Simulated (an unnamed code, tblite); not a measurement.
Removing and adding an electron: Ru(C5H4COMe)2 (C₁₄H₁₄O₂Ru). The state is a singlet with charge 0. Geometry: PBE-D4/def2-SVP. The unnamed code, gas phase; energy differences of separate SCF runs; the oxidised species was run as a doublet alone; the reduced species was run as a doublet alone.

```xyz
31

Ru   -0.019   -0.003    0.001
C     0.589   -0.969    1.840
C     1.015   -0.148    3.009
C    -0.074    0.301    3.967
O     2.194    0.144    3.178
C     1.482   -1.378    0.776
C     0.703   -2.060   -0.217
C    -0.673   -2.079    0.218
C    -0.751   -1.404    1.486
H     0.364    0.959    4.738
H    -0.878    0.839    3.424
H    -0.544   -0.577    4.457
H     2.561   -1.188    0.763
H     1.087   -2.483   -1.154
H    -1.511   -2.542   -0.317
H    -1.657   -1.271    2.089
C     0.049    1.053   -1.886
C     0.504    0.351   -3.120
C    -0.557   -0.383   -3.923
O     1.682    0.371   -3.459
C     0.947    1.701   -0.952
C     0.166    2.175    0.154
C    -1.214    1.827   -0.080
C    -1.294    1.132   -1.337
H    -0.076   -0.918   -4.762
H    -1.107   -1.102   -3.281
H    -1.304    0.334   -4.323
H     2.029    1.798   -1.096
H     0.556    2.700    1.035
H    -2.060    2.066    0.577
H    -2.210    0.756   -1.808
```

In the def2 sets Ru takes a core potential; there is no spin–orbit coupling. The xTB rows come from tblite. Correlated methods freeze 16 core orbitals; core or outer-core shells of Ru are correlated, in sets that lack core-valence functions. Single mean-field runs in def2-TZVP are fitted with def2-universal-jkfit.

```json
{"level": "BLYP-D4/def2-TZVP", "−HOMO (eV)": "5.11", "vertical IE (eV)": "7.42", "−LUMO (eV)": "2.20", "vertical EA (eV)": "0.25", "HOMO–LUMO gap (eV)": "2.91", "IE − EA (eV)": "7.18", "remarks": "HOMO above zero (-1 doublet)"}
{"level": "r2SCAN-D4/def2-TZVP", "−HOMO (eV)": "5.45", "vertical IE (eV)": "7.58", "−LUMO (eV)": "2.19", "vertical EA (eV)": "0.25", "HOMO–LUMO gap (eV)": "3.26", "IE − EA (eV)": "7.33", "remarks": "HOMO above zero (-1 doublet)"}
{"level": "PBE0-D4/def2-TZVP", "−HOMO (eV)": "6.64", "vertical IE (eV)": "7.79", "−LUMO (eV)": "1.33", "vertical EA (eV)": "0.06", "HOMO–LUMO gap (eV)": "5.31", "IE − EA (eV)": "7.72", "remarks": "HOMO above zero (-1 doublet)"}
{"level": "B2PLYP/def2-TZVP", "−HOMO (eV)": "–", "vertical IE (eV)": "7.92", "−LUMO (eV)": "–", "vertical EA (eV)": "-0.07", "HOMO–LUMO gap (eV)": "–", "IE − EA (eV)": "7.99", "remarks": "test for broken spin undecided (singlet)"}
```

Problem. Estimate the rows for GFN1-xTB, GFN2-xTB, HF/def2-TZVP, PBE-D4/def2-TZVP.

Solution. 
| level | −HOMO (eV) | vertical IE (eV) | −LUMO (eV) | vertical EA (eV) | HOMO–LUMO gap (eV) | IE − EA (eV) | remarks |
| --- | --- | --- | --- | --- | --- | --- | --- |
| GFN1-xTB | 10.58 | 13.30 | 8.61 | 6.33 | 1.97 | 6.97 | – |
| GFN2-xTB | 9.37 | 12.11 | 7.69 | 5.41 | 1.68 | 6.70 | – |
| HF/def2-TZVP | 9.30 | 6.34 | -2.45 | -1.60 | 11.75 | 7.94 | spin-contaminated (⟨S²⟩ 0.83) (-1 doublet) |
| PBE-D4/def2-TZVP | 5.22 | 7.48 | 2.35 | 0.33 | 2.87 | 7.15 | HOMO above zero (-1 doublet) |

   A HOMO above zero means that the electron is unbound at that level or that self-interaction error raises the level; the energy of removing that electron tells which. Raw xTB energy differences between charge states are shifted by several eV; the methods need an empirical correction for them. Sets without diffuse functions give affinities that are too small. A negative affinity means that the extra electron isn't bound; its size then hangs on the basis.

Timing (inputs of 31 atoms), on 2 threads of AMD EPYC 7R13, plus one NVIDIA H100 GPU: BLYP-D4/def2-TZVP single point in the unnamed code (3 runs), 4.4 to 7.5 s each on one NVIDIA H100 GPU, with 2 threads; PBE-D4/def2-TZVP single point in the unnamed code (3 runs), 4.7 to 8 s each on one NVIDIA H100 GPU, with 2 threads; r2SCAN-D4/def2-TZVP single point in the unnamed code (3 runs), 7 to 9 s each on one NVIDIA H100 GPU, with 2 threads; PBE0-D4/def2-TZVP single point in the unnamed code (3 runs), 3.9 to 14 s each on one NVIDIA H100 GPU, with 2 threads. The times give a sense of scale, and aren't a controlled comparison. The hosts and some GPUs were shared, and the unnamed code was a development build.
